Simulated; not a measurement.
The numbers below are computed, except where a source is named.
Problem. The berkelium anion Bk-, configuration [Rn] 5f10 7s2. Level of theory: scalar-relativistic Kohn-Sham, PBEsol, spin-unpolarised, spherical densities, finite nucleus; Fermi nuclear charge, rms radius 5.82 fm (estimated from 0.836 A^(1/3) + 0.57 fm); hard spherical wall at 5 bohr (a radial shooting solver on a logarithmic mesh with Libxc functionals). Some entries of the table are withheld. Estimate them.

orbital  occ.  eigenvalue (hartree)  r(max) (bohr)
1s          2             -4850.922       0.007363
2s          2             -925.4561        0.04445
2p          6             -754.1409        0.03858
3s          2             -237.1299         0.1263
3p          6             -190.1493         0.1303
3d         10             -152.5498         0.1068
4s          2             -61.76582         0.2803
4p          6             -46.44631         0.3022
4d         10             -32.14264         0.3047
4f         14             -17.39893         0.2618
5s          2             -13.52545         0.5742
5p          6              -8.66135         0.6408
5d         10              -3.85347         0.7177
6s          2              -1.42602          1.216
6p          6              -0.34046            (1)
7s          2               0.35907          3.078
5f         10               0.43909         0.9040
6d          0               0.46577          2.521
7p          0                   (2)          3.465
6f          0               1.00434          3.503

Solution. 
(1) 6p r(max) (bohr): 1.490
(2) 7p eigenvalue (hartree): 0.64841

Timing: the run behind this took 0.27 s on one thread (processor not recorded).
